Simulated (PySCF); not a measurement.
PBE on At (astatine, neutral), [Xe] 4f14 5d10 6s2 6p4 6d1, one real determinant (an excited configuration). All numbers are calculated (PySCF 2.14, the spin-free X2C one-electron Hamiltonian (Gaussian nucleus), in aug-cc-pVTZ-DK3 (9s8p6d3f, 84 functions)).

```
cycle= 1 E= -22870.9934890211  delta_E= -0.0121  |g|= 0.0164  |ddm|= 0.758
cycle= 2 E= -22870.9936028354  delta_E= -0.000114  |g|= 0.00936  |ddm|= 0.0725
cycle= 3 E= -22870.9936406758  delta_E= -3.78e-05  |g|= 0.00371  |ddm|= 0.0243
cycle= 4 E= -22870.9936438479  delta_E= -3.17e-06  |g|= 0.000162  |ddm|= 0.0058
cycle= 5 E= -22870.9936438723  delta_E= -2.44e-08  |g|= 2.02e-05  |ddm|= 0.000668
cycle= 6 E= -22870.9936438726  delta_E= -3.64e-10  |g|= 2.77e-06  |ddm|= 8.31e-05
converged SCF energy = -22870.9936438726  <S^2> = 3.752894  2S+1 = 4.0014467
```

Highest occupied orbital energy: 0.149 eV; ⟨L²⟩ = 8.02; populations by l: s 12.00, p 28.00, d 31.00, f 14.00.

(1) Can this result be used?

Results:

(1) Not for this state. Self-consistency was reached. ⟨L²⟩ = 8.02 against 12 for a pure F term, so this real determinant mixes terms. Spin-orbit coupling is strong in this species (close to jj coupling), so the high-spin LS determinant is a model state, not a physical level. The outer electron is Rydberg-like, and this basis confines it to a smaller radius and binds it less than a complete one would. At PBE the highest occupied level has a positive energy, so only the finite basis holds that electron; for this excited configuration the basis is too tight for the outer shell.
